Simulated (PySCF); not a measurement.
Hs(90+): ionisation energy

Hs(90+) [Ar] (1S) → Hs(91+) [Ne] 3s2 3p5 (2P), as a difference of total energies. Computed with PySCF 2.14 in an uncontracted even-tempered set (16 s from 37 bohr⁻², ratio 2.5; 10 p from 48 bohr⁻², ratio 2.5; 4 d from 190 bohr⁻², ratio 2.7; 4 f from 280 bohr⁻², ratio 2.7), with the non-relativistic Hamiltonian (point nucleus). Correlated levels: outer shells: 1s2 frozen; virtual orbitals above 40 to 60 times the deepest correlated orbital energy dropped. The calculations carry no spin-orbit coupling.

| method | ionisation energy (eV) |
| --- | --- |
| UHF | 13691.2 |
| LDA | 13691.5 |
| PBE | 13692.9 |
| PBE0 | 13693.0 |
| r2SCAN | 13694.0 |
| BHandHLYP | 13693.0 |
| MP2 (outer shells) | 13692.0 |

Q: Estimate what BP86 gives.

A: 13694.3 eV, closest to r2SCAN among the rows shown.

Q: Estimate what SCS-MP2 (outer shells) gives.

A: 13691.8 eV, closest to MP2 (outer shells) among the rows shown.

A first-order spin-orbit estimate (lowest level to lowest level, LS coupling) adds -320.2 eV.

All relativistic terms are absent from these numbers, so their closeness to the reference says little about the methods.

For comparison: 14200 ± 300 eV (theoretical estimate listed by NIST; NIST Atomic Spectra Database, ionization energies).
